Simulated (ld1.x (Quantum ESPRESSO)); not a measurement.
# Pseudopotential generation for promethium: ultrasoft, PBE, fully relativistic.

```json
{
 "Element": "Pm (Z = 61)",
 "Generator": "ld1.x (Quantum ESPRESSO) 7.5",
 "Type": "ultrasoft",
 "Functional": "PBE",
 "Relativity": "fully relativistic",
 "Frozen core": "[Kr] 4d10 5s2",
 "Valence charge": "13",
 "Reference configuration": "4f5 5p6 5d0 6s1 6p0 (charge +1)",
 "Partial waves": "6s (bound): rcut 2.80, rcutus 3.20 bohr; 6s channel at 1.6 Ry: rcut 2.80, rcutus 3.20 bohr; 5p (bound): rcut 2.70, rcutus 3.05 bohr; 6p (bound, empty): rcut 2.70, rcutus 3.05 bohr; 5d (bound, empty): rcut 2.75, rcutus 3.70 bohr; 5d channel at 3.2 Ry: rcut 2.75, rcutus 3.70 bohr; 4f (bound): rcut 1.15, rcutus 1.45 bohr; 4f channel at 0.05 Ry: rcut 1.15, rcutus 1.45 bohr",
 "Local potential": "all-electron potential smoothed inside 1.55 bohr (lloc = -1)",
 "Core correction": "Bessel-smoothed model core inside 0.80 bohr",
 "Augmentation charge": "PSQ, inside the norm-conserving radii"
}
```

Open shells are filled in proportion to 2j + 1 (rel_dist='average').

All-electron outer shells of the reference configuration (PBE, scalar-relativistic, ld1.x):

| shell | level (eV) | outermost node (bohr) | outermost maximum (bohr) |
| --- | --- | --- | --- |
| 4d | -128.75 | 0.29 | 0.60 |
| 5s | -47.94 | 0.70 | 1.29 |
| 5p | -28.72 | 0.75 | 1.46 |
| 6s | -8.31 | 1.73 | 3.50 |
| 4f | -8.15 | – | 0.64 |
| 5d | -7.27 | 0.86 | 2.12 |
| 6p | -5.27 | 2.06 | 4.43 |

Question: Is a potential produced?

Answer: No. ld1.x (Quantum ESPRESSO) 7.5 stopped with "run_pseudo: Errors in PS-KS equation": the pseudo-atom solver did not find the valence states with the expected number of nodes, which is the usual sign of a ghost state. Before that it printed "Warning: n=1, l=0 expected 0 nodes, found 1".

Run time: the calculation behind this lasted 1.2 s of wall time on one thread (processor not recorded).
